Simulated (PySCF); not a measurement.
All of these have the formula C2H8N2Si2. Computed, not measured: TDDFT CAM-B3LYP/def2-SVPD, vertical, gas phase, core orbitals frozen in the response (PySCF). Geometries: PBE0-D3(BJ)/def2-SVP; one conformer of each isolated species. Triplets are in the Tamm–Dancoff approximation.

A. `C#C[SiH2]N[SiH2]N`
B. `N#CC[SiH2][SiH2]N`
C. `C=C[SiH]1N[SiH2]N1`
D. `C=CN1[SiH2]N[SiH2]1`

Lowest singlet levels (six at most, fewer where fewer were computed) with oscillator strengths:

1. 5.84 eV (f 0.006); 6.80 eV (f 0.009); 6.83 eV (f 0.034); 7.28 eV (f 0.049); 7.28 eV (f 0.033); 7.36 eV (f 0.006); T1 5.43 eV
2. 5.95 eV (f 0.000); 6.22 eV (f 0.003); 6.27 eV (f 0.001); 6.50 eV (f 0.019); 6.65 eV (f 0.038); 7.16 eV (f 0.001); T1 4.92 eV
3. 5.63 eV (f 0.012); 5.83 eV (f 0.024); 6.42 eV (f 0.003); 6.62 eV (f 0.014); 6.90 eV (f 0.187); 6.94 eV (f 0.039); T1 4.16 eV
4. 4.83 eV (f 0.000); 5.87 eV (f 0.014); 5.95 eV (f 0.007); 6.12 eV (f 0.006); 6.16 eV (f 0.408); 6.49 eV (f 0.018); T1 3.97 eV

Question: Which spectrum belongs to which structure?

Answer: 1 = B, 2 = A, 3 = C, 4 = D.
- A: S1 at 5.95 eV, HOMO-2→LUMO (50%), HOMO-3→LUMO+2 (9%); Löwdin shares by element: HOMO nitrogen 56%, silicon 13% or more, hydrogen 9% or more (atoms not listed hold the other 22%); LUMO carbon 36%, silicon 30% (atoms not listed hold the other 34%); HOMO -8.72 and LUMO 0.80 eV.
- B: S1 at 5.84 eV, HOMO→LUMO (92%); Löwdin shares by element: HOMO nitrogen 47% or more, silicon 28%, hydrogen 11% or more; LUMO silicon 45%, carbon 16% (atoms not listed hold the other 39%); HOMO -8.87 and LUMO 0.29 eV.
- C: S1 at 5.63 eV, HOMO→LUMO (83%); Löwdin shares by element: HOMO nitrogen 56% or more, silicon 15%, carbon 5% or more (atoms not listed hold the other 23%); LUMO carbon 43%, silicon 23% (atoms not listed hold the other 34%); HOMO -8.53 and LUMO 0.35 eV.
- D: S1 at 4.83 eV, HOMO→LUMO (92%); Löwdin shares by element: HOMO carbon 52%, nitrogen 29% or more (atoms not listed hold the other 19%); LUMO silicon 40%, nitrogen 9% or more, hydrogen 8% or more (atoms not listed hold the other 43%); HOMO -7.36 and LUMO 0.37 eV; point group Cs, 1 of its 6 listed states under f = 0.0005.
A and B have S1 within 0.11 eV of each other; their strongest listed levels stand at 6.65 eV (f 0.038) and 7.28 eV (f 0.049).

Timing: 4 timed runs behind this (TDDFT CAM-B3LYP/def2-SVPD; inputs of 14 atoms) needed 65 s to 3.4 min of wall time each, on one thread of Arm Neoverse V1 or Arm Neoverse V2. The hosts were shared with other jobs.
